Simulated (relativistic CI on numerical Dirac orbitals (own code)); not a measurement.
Computed by Dirac-Coulomb-Breit CI, separate exchange-only KLI orbitals for each configuration, QED by a radiative potential, unscaled Slater integrals (own radial code, finite nucleus).

The strongest absorption lines from the ground level of an ion, among the configurations computed and to levels below about 524 eV (vacuum wavelength in nm, gf): 2.5449 (3.2), 2.5531 (1.6), 2.5614 (7.5), 2.5671 (1.1), 2.5689 (2.1), 2.5951 (3.4), 2.6041 (4.8), 2.6190 (0.98).

Task: Which ion is it?
A. Hs66+
B. Lr61+
C. Nh71+
D. Lr59+

Result: B. Lr61+ has 42 electrons and the ground level 4s2 4p6 4d6 3F_4; the strongest line goes to 4s2 4p6 4d5 4f 3F°_4. The pattern of lines fixes the number of electrons, and along that sequence the line energies rise steadily with the charge (about as its square where n changes within one kind of shell, about linearly where n is kept but much faster in heavy ions where fine structure, which grows about as Z⁴, sets the gap, and irregularly where shells cross), which fixes Z. Configurations outside the model, such as inner-shell arrays, can give stronger lines. At this charge energies of transitions that change n are usually good to better than 1 %, and those within a shell (Δn = 0) to a few per cent.

LS names give the leading component of a level, which can be under half, so a name can repeat, a term be missing and a line seem to break the LS rules.

Time and hardware: the calculation behind this needed 1.8 s on one thread (processor not recorded).
